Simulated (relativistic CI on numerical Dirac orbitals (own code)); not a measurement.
**Electric-dipole transitions in Ds10+**

Computed by Dirac-Coulomb-Breit CI, separate exchange-only KLI orbitals for each configuration, model QED (radiative potential, 1s self-energy scaled to tabulated hydrogen-like ionisation energies), unscaled Slater integrals (own radial code, finite nucleus).

Configurations in the expansion (outside the closed core [Xe] 4f14 5d10): 5f¹⁴6s²6p⁶, 5f¹⁴6s²6p⁵6d, 5f¹⁴6s²6p⁵6f, 5f¹³6s²6p⁶6d, 5f¹⁴6s6p⁶6d, 5f¹⁴6s²6p⁵7s, 5f¹³6s²6p⁶5g, 5f¹³6s²6p⁶7s, 5f¹⁴6s²6p⁵6g, 5f¹⁴6s²6p⁵7p, 5f¹³6s²6p⁶7p, 5f¹⁴6s6p⁶6f, 5f¹³6s²6p⁶6f, 5f¹⁴6s²6p⁵7d, 5f¹³6s²6p⁶7d, 5f¹⁴6s²6p⁵8s, 5f¹⁴6s6p⁶6g, 5f¹⁴6s²6p⁵5g, 5f¹⁴6p⁶6d², 5f¹⁴6p⁵6d³, 5f¹⁴6p⁵6d²6f, 5f¹³6p⁶6d³, 5f¹⁴6p⁵6d²7s, 5f¹³6p⁶5g6d². Double excitations out of closed p, d and f shells are left out; levels of such configurations are missing from the list, as are those of other unlisted configurations, and high levels can miss mixing partners. Some configurations lack a partner that the ground configuration has and come out too high, among them 5f¹³6s²6p⁶7s, 5f¹⁴6s²6p⁵6g, 5f¹⁴6s²6p⁵7p, 5f¹³6s²6p⁶7p, 5f¹³6s²6p⁶6f.

```
λ vac (Å)                   Lower                    Upper   A (s⁻¹)  E lower (eV)  E upper (eV)
   78.184      5f¹⁴6s²6p⁶ ¹S0 [1]  5f¹³6s²6p⁶5g ¹P°1 [183]  4.11e+12         0.000       158.580
   81.519      5f¹⁴6s²6p⁶ ¹S0 [1]  5f¹³6s²6p⁶5g ¹P°1 [179]  1.35e+12         0.000       152.093
   132.31      5f¹⁴6s²6p⁶ ¹S0 [1]   5f¹⁴6s²6p⁵6d ¹P°1 [43]  4.74e+11         0.000        93.710
   143.30   5f¹⁴6s²6p⁵6d ¹D°2 [7]    5f¹⁴6s6p⁶6d ¹D2 [143]  1.56e+11        50.913       137.433
   144.22   5f¹⁴6s²6p⁵6d ³P°1 [3]    5f¹⁴6s6p⁶6d ³D1 [123]  1.85e+11        45.798       131.767
   145.92   5f¹⁴6s²6p⁵6d ³F°4 [6]    5f¹⁴6s6p⁶6d ³D3 [130]  2.17e+11        50.026       134.991
   146.20   5f¹⁴6s²6p⁵6d ³F°3 [4]    5f¹⁴6s6p⁶6d ³D2 [124]  2.60e+11        47.064       131.871
   150.75   5f¹⁴6s²6p⁵6d ³D°3 [8]    5f¹⁴6s6p⁶6d ³D3 [130]  1.03e+11        52.745       134.991
   170.88      5f¹⁴6s²6p⁶ ¹S0 [1]   5f¹³6s²6p⁶6d ¹P°1 [26]  1.85e+11         0.000        72.558
   225.36  5f¹³6s²6p⁶6d ³P°2 [10]    5f¹³6s²6p⁶6f ³P2 [79]  6.77e+10        62.958       117.975
   226.27  5f¹³6s²6p⁶6d ³H°5 [11]    5f¹³6s²6p⁶6f ³H5 [86]  3.17e+10        64.002       118.796
   228.31  5f¹³6s²6p⁶6d ³H°4 [19]   5f¹³6s²6p⁶6f ³I5 [102]  8.32e+10        68.998       123.303
   228.52  5f¹³6s²6p⁶6d ³P°2 [10]    5f¹³6s²6p⁶6f ³S1 [78]  1.09e+11        62.958       117.214
   229.63  5f¹³6s²6p⁶6d ³H°5 [11]    5f¹³6s²6p⁶6f ³I6 [80]  1.21e+11        64.002       117.996
   229.92  5f¹³6s²6p⁶6d ³D°3 [12]    5f¹³6s²6p⁶6f ³G4 [84]  5.18e+10        64.847       118.771
   231.39  5f¹³6s²6p⁶6d ³D°3 [12]    5f¹³6s²6p⁶6f ³D3 [83]  6.65e+10        64.847       118.429
   231.58  5f¹³6s²6p⁶6d ³G°4 [13]    5f¹³6s²6p⁶6f ³H5 [86]  8.40e+10        65.258       118.796
   231.69  5f¹³6s²6p⁶6d ³G°4 [13]    5f¹³6s²6p⁶6f ³G4 [84]  5.79e+10        65.258       118.771
   232.24   5f¹⁴6s²6p⁵6d ³P°1 [3]    5f¹⁴6s²6p⁵6f ³D2 [49]  5.94e+10        45.798        99.184
   232.32  5f¹³6s²6p⁶6d ³G°3 [24]   5f¹³6s²6p⁶6f ³H4 [109]  8.61e+10        70.849       124.216
   233.33   5f¹⁴6s²6p⁵6d ³D°2 [5]    5f¹⁴6s²6p⁵6f ¹F3 [53]  3.63e+10        47.510       100.647
   234.79   5f¹⁴6s²6p⁵6d ³F°3 [4]    5f¹⁴6s²6p⁵6f ³G4 [51]  9.87e+10        47.064        99.871
   235.00   5f¹⁴6s²6p⁵6d ³D°2 [5]    5f¹⁴6s²6p⁵6f ³F3 [52]  4.94e+10        47.510       100.268
   244.62  5f¹⁴6s²6p⁵6d ³P°2 [44]   5f¹⁴6s²6p⁵6f ³D3 [178]  1.30e+11        93.927       144.612
   246.17  5f¹³6s²6p⁶6d ³H°6 [16]    5f¹³6s²6p⁶6f ³I7 [82]  1.14e+11        68.051       118.417
   247.13  5f¹³6s²6p⁶6d ³H°5 [28]   5f¹³6s²6p⁶6f ³I6 [104]  1.13e+11        73.743       123.912
   248.39  5f¹³6s²6p⁶6d ³D°3 [20]    5f¹³6s²6p⁶6f ³F4 [93]  6.19e+10        69.423       119.338
   248.61  5f¹³6s²6p⁶6d ³F°3 [30]   5f¹³6s²6p⁶6f ³G4 [111]  8.11e+10        74.734       124.606
   248.96   5f¹⁴6s²6p⁵6d ³F°4 [6]    5f¹⁴6s²6p⁵6f ³G5 [50]  1.09e+11        50.026        99.827
   249.29   5f¹⁴6s²6p⁵6d ¹D°2 [7]    5f¹⁴6s²6p⁵6f ¹F3 [53]  6.28e+10        50.913       100.647
   249.57  5f¹³6s²6p⁶6d ³G°4 [31]   5f¹³6s²6p⁶6f ³H5 [112]  9.21e+10        75.003       124.682
   249.62  5f¹³6s²6p⁶6d ¹G°4 [21]    5f¹³6s²6p⁶6f ³G5 [91]  5.20e+10        69.624       119.293
   249.81  5f¹³6s²6p⁶6d ³G°5 [22]    5f¹³6s²6p⁶6f ³H6 [92]  8.95e+10        69.694       119.325
   251.18  5f¹⁴6s²6p⁵6d ³F°3 [45]   5f¹⁴6s²6p⁵6f ³G4 [173]  1.05e+11        94.494       143.855
   255.85   5f¹⁴6s²6p⁵6d ³D°3 [8]    5f¹⁴6s²6p⁵6f ³F4 [54]  9.32e+10        52.745       101.204
   277.86   5f¹⁴6s²6p⁵6d ¹P°1 [9]    5f¹⁴6s²6p⁵6f ¹D2 [55]  5.93e+10        56.890       101.510
   294.59  5f¹³6s²6p⁶6d ³H°6 [16]    5f¹³6s²6p⁶7p ³G5 [61]  2.58e+10        68.051       110.138
   299.42   5f¹⁴6s²6p⁵6d ³F°4 [6]    5f¹⁴6s²6p⁵7p ³D3 [39]  2.78e+10        50.026        91.434
   364.97  5f¹³6s²6p⁶6d ³H°5 [11]    5f¹³6s²6p⁶7p ³G4 [46]  1.79e+10        64.002        97.974
   379.47   5f¹⁴6s²6p⁵6d ³F°3 [4]    5f¹⁴6s²6p⁵7p ³D2 [33]  1.96e+10        47.064        79.737
   477.57  5f¹³6s²6p⁶7s ³F°4 [34]    5f¹³6s²6p⁶7p ³G5 [61]  1.89e+10        84.176       110.138
   483.65  5f¹⁴6s²6p⁵7s ³P°2 [14]    5f¹⁴6s²6p⁵7p ³D3 [39]  1.69e+10        65.799        91.434
   603.27   5f¹³6s²6p⁶7p ³G5 [61]  5f¹³6s²6p⁶7d ³H°6 [117]  1.72e+10       110.138       130.690
   603.74   5f¹⁴6s²6p⁵7p ³D3 [39]   5f¹⁴6s²6p⁵7d ³F°4 [68]  1.73e+10        91.434       111.970
   643.09   5f¹⁴6s²6p⁵6f ³G5 [50]   5f¹⁴6s²6p⁵5g ³H°6 [89]  1.04e+10        99.827       119.106
```

Terms are leading LS components. Brackets give the number of a level in order of energy, since labels repeat. The list gives strong lines, with weight on those to low levels, without lines whose two gauges differ by over a factor of 2.5, among the lowest 197 of 2190 levels, so that lines to higher ones, which can be the strongest, are missing. Levels whose partners in the same complex of configurations lie outside the list can be far off, and so can their lines. Rates are taken at the computed energies, electric ones in the length gauge.

At this charge transitions that keep the count of f electrons are usually good to a few per cent. Levels and lines within the n = 5 or 6 shells can be off by up to 10 % or somewhat more, and those that change n by about 2 %, since core polarisation is missing. Levels that differ in their count of f electrons can be misplaced by several ten thousand cm⁻¹, since the correlation energy of f electrons is missing or only estimated; rates across such gaps can be off by orders of magnitude.

LS names give the leading component of a level, which can be under half, so a name can repeat, a term be missing and a line seem to break the LS rules.

Time and hardware: the calculation behind this took 3.9 s of wall time on one thread of Arm Neoverse V2. The host was shared with other jobs.
